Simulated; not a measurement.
Interaction energy ladder

The pair of Cu⁺ (SMILES [Cu+], atom 1) and OCS (SMILES O=C=S, atoms 2–4), both closed shells, in one local arrangement (a lower one may exist), relaxed at PBE0-D4/def2-TZVP:

| atom | x (Å) | y (Å) | z (Å) |
| --- | --- | --- | --- |
| Cu1 | -0.1237 | -0.0713 | -2.3822 |
| O2 | -0.2525 | -0.1389 | -0.4556 |
| C3 | 0.0215 | 0.0128 | 0.6813 |
| S4 | 0.3547 | 0.1974 | 2.1565 |

Computed with an electronic-structure code (basis: def2-TZVPPD, with def2-QZVPPD for the basis limit); correlated methods freeze the cores. The 3s and 3p shells of Cu and Zn are frozen; filled d shells are correlated. B3LYP uses VWN-RPA correlation. Extrapolation: Hartree–Fock as exp(−7.88 √X), correlation as X^−2.97. Interaction energies count from these two fragments, frozen as in the pair, with the counterpoise correction; negative means bound.

What is the interaction energy by CCSD(T) at an estimated basis limit (MP2 extrapolated from triple and quadruple zeta, plus CCSD(T) − MP2 in triple zeta)? (To be estimated.)

The calculation gives: -28.45 kcal/mol. Hartree–Fock alone gives -19.91 kcal/mol at the basis limit. It counts from the two fragments frozen as in the pair.

The same quantity by other methods in triple zeta, and each one's difference from that estimate:
```tsv
method	E_int (kcal/mol)	difference
PBE-D4	-33.54	-5.09
revPBE-D4	-30.27	-1.81
BLYP-D4	-34.25	-5.80
r2SCAN-D4	-34.22	-5.76
B97M-V	-33.19	-4.74
PBE0-D4	-30.03	-1.58
B3LYP-D4	-31.84	-3.38
HSE06-D4	-29.92	-1.47
wB97X-V	-28.83	-0.37
wB97M-V	-29.05	-0.60
B2PLYP	-28.98	-0.53
HF	-19.50	8.95
MP2	-25.88	2.57
CCSD	-24.78	3.68
CCSD(T)	-25.58	2.88
```
Differences are method less estimate.

Which atoms make the shortest contact between the fragments?

Cu1 and O2, 1.93 Å apart.

Energy to bend the free fragments (PBE0-D4 minima) into their shapes in the pair, CCSD(T)/def2-TZVPPD: OCS 1.25 kcal/mol. This must be added to the interaction energy to get the binding energy from relaxed fragments.

Basis-set superposition shift (counterpoise-corrected less uncorrected): CCSD(T) 1.52; MP2 1.38; HF 0.36; PBE0-D4 0.40; wB97M-V 0.35 kcal/mol.

No T1 diagnostic of these runs exceeds 0.022.

For scale, one of the runs: CCSD(T)/def2-TZVPPD, 195 basis functions, launched by `dft run in.yaml --threads 4 --pin off --events-out ev --progress --plain --max-ram 9574MiB`. Time: 7.5 s of wall clock on 4 CPU threads of an Intel Xeon 6975P-C; the host was shared. Peak host memory: 1.6 GiB.
